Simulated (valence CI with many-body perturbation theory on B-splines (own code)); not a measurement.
Results of a calculation; reference values are marked as such.
# Pa⁷⁰⁺: what each term of the Hamiltonian does

Level of theory: relativistic CI+MBPT: three valence electrons over a frozen Dirac-Fock core [Ar], radial functions for each j: 9 s, 9 p, 10 d, 8 f, 5 g, 3 h, 1 i, with the one-electron correlation potential Σ1, the two-electron term Σ2, the three-electron term Σ3, Breit, model QED; selected CI, second order for the rest (own B-spline code, finite nucleus).

No measured spectrum was set against this ion. As an estimate, large intervals hold to a few tenths of a per cent, small ones and those within an open d or f shell to about a per cent. The list stops below the first excitations out of the core. Only levels of the ground parity were solved; by the run's estimate the other parity begins above the list, which can be wrong where configurations are misplaced.

Each rung adds one term. CI alone is the Dirac-Coulomb CI over the frozen core; QED comes last and gives the full result, which names the levels. Energies are above (3d3/2^3) J=3/2 on the same rung, in cm⁻¹.

Levels are named by their leading jj configuration (3d3/2^4 stands for four electrons in 3d with j = 3/2), which in mixed levels can hold well under half, so a name can repeat and another be missing. Letters in brackets count levels of one name in rising energy.

```json
{"Level": "(3d3/2^2 3d5/2) J=5/2 [a]", "CI alone": "1509250", "Σ1": "+3716", "Σ2": "+5384", "Σ3": "+88", "Breit": "-33957", "QED": "+3902", "Full": "1488380"}
{"Level": "(3d3/2^2 3d5/2) J=3/2", "CI alone": "1568640", "Σ1": "+3723", "Σ2": "+2661", "Σ3": "+1114", "Breit": "-28990", "QED": "+3887", "Full": "1551040"}
{"Level": "(3d3/2^2 3d5/2) J=9/2", "CI alone": "1626220", "Σ1": "+3746", "Σ2": "+5490", "Σ3": "-101", "Breit": "-59419", "QED": "+3899", "Full": "1579840"}
{"Level": "(3d3/2^2 3d5/2) J=7/2", "CI alone": "1632080", "Σ1": "+3764", "Σ2": "+3741", "Σ3": "+35", "Breit": "-51004", "QED": "+3917", "Full": "1592530"}
{"Level": "(3d3/2^2 3d5/2) J=1/2", "CI alone": "1631310", "Σ1": "+3744", "Σ2": "+434", "Σ3": "+1460", "Breit": "-33034", "QED": "+3894", "Full": "1607810"}
{"Level": "(3d3/2^2 3d5/2) J=5/2 [b]", "CI alone": "1895690", "Σ1": "+3847", "Σ2": "-2317", "Σ3": "+401", "Breit": "-30538", "QED": "+3939", "Full": "1871020"}
```

The middle columns are the shifts that each term adds.

(1) How does the ionisation energy move along the ladder, and which term matters most?

## Answers

(1) CI alone 8590.5, + Σ1 8593.3, + Σ2 8599.7, + Σ3 8599.8, + Breit 8589.2, + QED 8589.7 eV. The largest step is Breit, -10.6 eV. NIST lists 8590 ± 60 eV (theoretical).

Timing: the run behind this needed 34 s of wall time on one thread of Arm Neoverse V1. The host was shared with other jobs, which can slow a run.
